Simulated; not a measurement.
Species: neutral fermium. Configuration: [Rn] 5f12 7s2. Calculated with a radial shooting solver on a logarithmic mesh with Libxc functionals: non-relativistic Kohn-Sham, LB94 model potential, spin-polarised, spherical densities, point nucleus; open shells are filled with parallel spins first (spin-orbit coupling, left out, can overturn this in heavy ions); relativity is left out, which matters for an element this heavy.

Normalised radial functions P(r) = r R(r), r in bohr:

| r | 6s down | 6p down |
|---|---|---|
| 0.001558 | 0.0496 | 0.0022 |
| 0.002163 | 0.0646 | 0.0041 |
| 0.002979 | 0.0815 | 0.0075 |
| 0.004135 | 0.0993 | 0.0136 |
| 0.00574 | 0.1138 | 0.0241 |
| 0.007905 | 0.1182 | 0.0409 |
| 0.01097 | 0.1023 | 0.0671 |
| 0.01523 | 0.0546 | 0.1026 |
| 0.02098 | -0.0269 | 0.1404 |
| 0.02912 | -0.1279 | 0.1640 |
| 0.04043 | -0.1897 | 0.1381 |
| 0.05568 | -0.1333 | 0.0341 |
| 0.07729 | 0.0675 | -0.1318 |
| 0.1064 | 0.2544 | -0.2276 |
| 0.1478 | 0.1598 | -0.0920 |
| 0.2051 | -0.2210 | 0.2178 |
| 0.2825 | -0.3436 | 0.2898 |
| 0.3921 | 0.1345 | -0.1071 |
| 0.5443 | 0.5308 | -0.4615 |
| 0.7496 | 0.0870 | -0.1592 |
| 1.041 | -0.7214 | 0.5377 |
| 1.445 | -0.9657 | 0.8929 |
| 1.989 | -0.6391 | 0.7305 |
| 2.762 | -0.2336 | 0.3553 |
| 3.803 | -0.0459 | 0.1026 |
| 5.279 | -0.0040 | 0.0154 |
| 7.329 | -0.0001 | 0.0010 |
| 10.09 | 0.0000 | 0.0000 |
| 14.01 | 0.0000 | 0.0000 |

6s down: eigenvalue -44.441 eV, 5 radial nodes at r = 0.0191, 0.0703, 0.171, 0.365, 0.776 bohr, <r> = 1.52 bohr, 90 % of the charge inside 2.17 bohr. 6p down: eigenvalue -28.084 eV, 4 radial nodes at r = 0.0599, 0.164, 0.366, 0.810 bohr, <r> = 1.72 bohr, 90 % of the charge inside 2.49 bohr.

Time and hardware: the run behind this took 2 s on one thread (processor not recorded).
